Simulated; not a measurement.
Results at the PBE0-D4/def2-TZVP geometry: HOMO–LUMO gap (PBE0/def2-TZVPP) 5.74 eV; LUMO energy (PBE0/def2-TZVPP) -0.52 eV; LUMO energy (B3LYP/def2-TZVPP) -0.72 eV.

Each molecule was computed in one conformer, which needn't be the lowest.

(1) Which molecule gave them?
A. `C=C(C)S[SiH3]`
B. `C[SiH2][AlH][O][SiH3]`
C. `C=C([SiH3])SC`
D. `CB1NC(N)N1`

Answers

(1) C. The others give `C[SiH2][AlH][O][SiH3]`: 5.79, -1.47, -1.65; `C=C(C)S[SiH3]`: 6.64, -0.40, -0.60; `CB1NC(N)N1`: 7.60, 0.97, 0.64.

B3LYP here is the variant with VWN-RPA as its local correlation; programs differ in this.

Wall-clock times of runs on species here: PBE0-D4/def2-TZVP relaxation (4 runs), 34 s to 2.2 min each. They ran on 4 threads of various Arm Neoverse and Intel Xeon processors. Shared hosts; development build.
